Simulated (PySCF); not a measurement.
# Po (polonium, neutral) across methods

[Xe] 4f14 5d10 6s2 6p4, high-spin 3P determinant. All numbers are calculated (PySCF 2.14, scalar relativity through the core potential, in aug-cc-pVQZ-PP with one added diffuse shell each of s, p, d, f, g type with ECP60MDF (8s8p6d4f3g, 117 functions)). The B2PLYP total includes its PT2 part (frozen core); its orbital energies are those of the SCF part.

```csv
method,E (hartree),mean ε 6s β (eV),mean ε 6p α (eV),mean ε 6p β (eV),Σ⟨r²⟩ (bohr²),⟨S²⟩
CAM-B3LYP,-237.7741,-18.955,-8.361,-7.213,69.23,2.003
B2PLYP,-237.4700,-18.429,-8.065,-6.703,69.44,2.005
UHF,-236.72689,-19.955,-9.799,-7.966,69.61,2.012
PBE,-237.8124,-16.131,-6.143,-4.992,69.47,2.003
PBE0,-237.7972,-17.373,-7.225,-5.941,69.05,2.004
LDA,-237.4875,-16.555,-6.248,-5.161,69.37,2.002
wB97M-V,-237.7346,-19.737,-9.261,-8.005,69.28,2.003
r2SCAN,-237.9026,-16.260,-6.517,-5.190,68.92,2.007
```

Energies and moments cover only the electrons outside the core potential. Spin-orbit coupling is strong in this species (close to jj coupling), so the high-spin LS determinant is a model state, not a physical level.
